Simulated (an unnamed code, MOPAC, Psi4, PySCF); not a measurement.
Molecule: C3H7F (charge 0, singlet). SMILES: FCCC
Structure (B3LYP-D3(BJ)/def2-TZVP (unnamed code) minimum search):
```
C
H 1 1.0935
H 1 1.0951 2 106.65
C 1 1.5122 2 108.61 3 -115.47
H 4 1.0922 1 111.64 2 58.60
H 4 1.0936 5 109.20 1 -123.78
F 4 1.4010 5 107.07 6 -115.46
C 1 1.5260 2 110.34 3 119.82
H 8 1.0902 1 110.82 2 62.56
H 8 1.0909 9 108.05 1 121.89
H 8 1.0927 9 107.88 10 116.36
```
Charge 0, spin multiplicity 1.

Wanted: size of the dipole moment, in D. Set-up: non-relativistic; dispersion terms only where a functional's name holds one; PM7 with its own dispersion and hydrogen-bond terms; 6-311+G** with 5d; no spin-orbit coupling; six Cartesian d functions in 6-31G* and its kin unless marked 5d. Ab initio and DFT rows: single points at B3LYP-D3(BJ) geometries (unnamed code). Semi-empirical rows: dipoles at the shared geometry.

| level | program | size of the dipole moment (D) |
|---|---|---|
| PM3 | MOPAC | 1.65 |
| PM6 | MOPAC | 1.81 |
| PM7 | MOPAC | 1.95 |
| SVWN5/6-31G* | unnamed code | 1.62 |
| PBE/6-311+G** | unnamed code | 1.95 |
| BLYP/6-31G* | unnamed code | 1.56 |
| BP86/def2-SVP | PySCF | 1.67 |
| BP86/6-31G* (5d) | PySCF | 1.58 |
| B3LYP/6-31G | unnamed code | 2.00 |
| B3LYP/6-31G* | unnamed code | 1.69 |
| B3LYP/6-31G** | unnamed code | 1.69 |
| M06-2X/6-311+G** | PySCF | 2.10 |
| wB97X-D/6-311+G** | Psi4 | 2.08 |

No value to compare with is used here. The 13 habitual levels span 1.56 (BLYP/6-31G*) to 2.10 D (M06-2X/6-311+G**).

The levels are drawn from those run, B3LYP/6-31G* more often than the rest, none by its result; left out are runs that failed, that the program found above a lower state of the same kind, or whose <S^2> lies over 0.5 above the pure value.
